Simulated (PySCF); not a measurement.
These are PBE-D3(BJ)/def2-TZVP // PBE0-D3(BJ)/def2-SVP (PySCF) values and carry that method's errors. Isolated molecules, 0 K electronic values unless said otherwise. One relaxed conformer stands for a flexible species; it need not be the lowest. 

Reference species (SMILES): `[SiH3][Sn]([SiH3])([SiH3])[SiH3]` (neutral, multiplicity 1).

```
Quantity         Result
-------------  --------
HOMO–LUMO gap   5.31 eV
LUMO           -1.32 eV
```

Changed species: `C[CH2][Sn]([SiH3])([SiH3])[SiH3]` (C–C–Sn–Si torsion 58°) (1 of 4 SiH3 replaced by C2H5; the reference has 0 of 4 SiH3 replaced by C2H5).

Question: Predict the effect on the HOMO–LUMO gap and LUMO.

Answer: the HOMO–LUMO gap falls by 0.10 eV, to 5.21 eV; the LUMO rises by 0.10 eV, to -1.22 eV.
